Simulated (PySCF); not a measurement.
**Computed structure and properties of Dy(CO3)**

System: Dy(CO3) (singlet in the valence; each metal's 4f electrons, 10 of them, lie in its core potential, out of spins and levels); start: template (C2v). Method: PySCF 2.14.0, RKS PBE0, Dy lcecp-0-SVP with ECP56, O def2-SVP, C def2-SVP; non-relativistic Hamiltonian with scalar-relativistic core potentials where named; density fitting; no spin-orbit coupling.

Input of the relaxation:

```python
mol = gto.M(atom='''
Dy     0.00000     0.00000    -0.80763
O      1.10000    -0.00000     1.55647
O     -1.10000     0.00000     1.55647
C      0.00000     0.00000     2.23647
O      0.00000     0.00000     3.48647''',
    basis={'Dy': 'lcecp-0-SVP', 'O': 'def2-SVP', 'C': 'def2-SVP'},
    ecp={'Dy': 'lcecp-0-SVP'},
    charge=0, spin=0)
mf = dft.RKS(mol, xc='PBE0')
mf.grids.atom_grid = (50, 194)  # f atoms: unpruned, at least (60, 302)
mf = mf.density_fit()  # fitting sets: Dy AutoAux, O def2-universal-JKFIT, C def2-universal-JKFIT
mf.conv_tol = 1e-08; mf.max_cycle = 55
mf.kernel(dm0)  # dm0: converged density of the start geometry
# quasi-Newton relaxation in Cartesian coordinates to a largest gradient under 0.00045 Eh/bohr, steps kept in the point group
```

Run from Python with OMP_NUM_THREADS=2; the lines above give its settings. Where DIIS fails, smearing, a level shift and second-order steps follow.
It took 19 s on 2 threads of AMD EPYC 7R43 64-Core Processor (Zen 3), with other jobs on the host, from the converged density of the start.

Course of the relaxation:

```
step  energy above end (eV)  largest force component within the symmetry (eV/Å)
   0                 1.6464                                               4.552
   1                 0.8744                                               4.191
   2                 0.0953                                               3.464
   3                 0.0215                                               0.844
   4                 0.0008                                               0.182
   5                 0.0001                                               0.121
   6                 0.0000                                               0.024
   7                 0.0000                                               0.000
```

Relaxed geometry (C2v):

```xyz
5

Dy    0.0000    0.0000   -0.4316
O     1.1124    0.0000    1.4327
O    -1.1124    0.0000    1.4327
C     0.0000    0.0000    2.1949
O     0.0000    0.0000    3.3994
```

```tsv
contact	Å
Dy1–O2 (CO3)	2.171
```

On the finer grid (75, 302):

- HOMO: not given (4f levels lie in the core)
- LUMO: not given (4f levels lie in the core)
- Dipole about the centre of mass: 13.41 D
- Set of Mulliken populations of Dy1 outside the core potential: s 2.20, p 6.09, d 0.71, f 0.03
- D3(BJ) dispersion energy (not in the energies): -0.083 eV

```json
{"atom": "Dy1", "Mulliken (e)": "0.96", "Löwdin (e)": "0.87", "spin (e)": "0.00"}
{"atom": "O2", "Mulliken (e)": "-0.55", "Löwdin (e)": "-0.36", "spin (e)": "0.00"}
{"atom": "O3", "Mulliken (e)": "-0.55", "Löwdin (e)": "-0.36", "spin (e)": "0.00"}
{"atom": "C4", "Mulliken (e)": "0.43", "Löwdin (e)": "0.06", "spin (e)": "0.00"}
{"atom": "O5", "Mulliken (e)": "-0.29", "Löwdin (e)": "-0.22", "spin (e)": "0.00"}
```

The 4f levels lie in the core potential and are missing. Their spin isn't counted.

On the grid (50, 194), as all that follows. Harmonic modes: a minimum; lowest 107 cm⁻¹ (negative: unstable), highest 1867 cm⁻¹, zero-point energy 0.440 eV.

Rigid scan of CO3 along the line from its metal:

(distance to the donors' midpoint (Å), energy (eV)): (1.56, 1.383), (1.66, 0.549), (1.76, 0.123), (1.86, 0.000), (1.96, 0.098), (2.06, 0.354), (2.16, 0.717), (2.31, 1.385)

One start shape was tried, so this needn't be the lowest isomer.

An lcecp potential fixes the number of 4f electrons, so in runs with it no electron can move into or out of that shell; real Dy(II) is rare or takes another configuration.
